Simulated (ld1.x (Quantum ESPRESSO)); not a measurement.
# An all-electron radial function and its pseudo partner (protactinium (Pa))

Columns: radius, all-electron u(r) and pseudo u(r) of the 6d shell (level -21.91 eV) of protactinium in the configuration [Xe] 4f14 5d10 5f2 6s2 6p6 6d0 7s0 7p0; PBE, scalar-relativistic, PAW scheme, ld1.x (Quantum ESPRESSO) 7.5.

```json
{"r (bohr)": "0.130", "all-electron": "0.0831", "pseudo": "0.0006"}
{"r (bohr)": "0.260", "all-electron": "-0.2123", "pseudo": "0.0042"}
{"r (bohr)": "0.390", "all-electron": "-0.0670", "pseudo": "0.0114"}
{"r (bohr)": "0.520", "all-electron": "0.1901", "pseudo": "0.0196"}
{"r (bohr)": "0.650", "all-electron": "0.3277", "pseudo": "0.0220"}
{"r (bohr)": "0.780", "all-electron": "0.3220", "pseudo": "0.0103"}
{"r (bohr)": "0.910", "all-electron": "0.2192", "pseudo": "-0.0234"}
{"r (bohr)": "1.040", "all-electron": "0.0697", "pseudo": "-0.0834"}
{"r (bohr)": "1.170", "all-electron": "-0.0913", "pseudo": "-0.1686"}
{"r (bohr)": "1.300", "all-electron": "-0.2434", "pseudo": "-0.2721"}
{"r (bohr)": "1.430", "all-electron": "-0.3761", "pseudo": "-0.3823"}
{"r (bohr)": "1.560", "all-electron": "-0.4853", "pseudo": "-0.4856"}
{"r (bohr)": "1.690", "all-electron": "-0.5706", "pseudo": "-0.5706"}
{"r (bohr)": "1.820", "all-electron": "-0.6331", "pseudo": "-0.6331"}
{"r (bohr)": "1.950", "all-electron": "-0.6752", "pseudo": "-0.6752"}
{"r (bohr)": "2.080", "all-electron": "-0.6998", "pseudo": "-0.6998"}
{"r (bohr)": "2.210", "all-electron": "-0.7096", "pseudo": "-0.7096"}
{"r (bohr)": "2.340", "all-electron": "-0.7074", "pseudo": "-0.7074"}
{"r (bohr)": "2.470", "all-electron": "-0.6956", "pseudo": "-0.6956"}
{"r (bohr)": "2.600", "all-electron": "-0.6765", "pseudo": "-0.6765"}
{"r (bohr)": "2.730", "all-electron": "-0.6519", "pseudo": "-0.6519"}
{"r (bohr)": "2.860", "all-electron": "-0.6234", "pseudo": "-0.6234"}
{"r (bohr)": "2.990", "all-electron": "-0.5921", "pseudo": "-0.5921"}
{"r (bohr)": "3.120", "all-electron": "-0.5592", "pseudo": "-0.5592"}
{"r (bohr)": "3.250", "all-electron": "-0.5253", "pseudo": "-0.5253"}
{"r (bohr)": "3.380", "all-electron": "-0.4912", "pseudo": "-0.4912"}
```

How many radial nodes do the two functions have?

The all-electron 6d function has n − l − 1 = 3; the pseudo-wave has 1, since 1 lower shell of the same l stays in the valence.

At about which radius was the pseudo-wave matched?

1.65 bohr, where the columns begin to agree (steps of 0.13 bohr).

Is the pseudo-wave norm-conserving?

No, it belongs to a PAW set: the norm inside the radius is not constrained, and the difference is carried by the augmentation charge.

Cost: the calculation behind this took 3.4 s on one thread (processor not recorded).
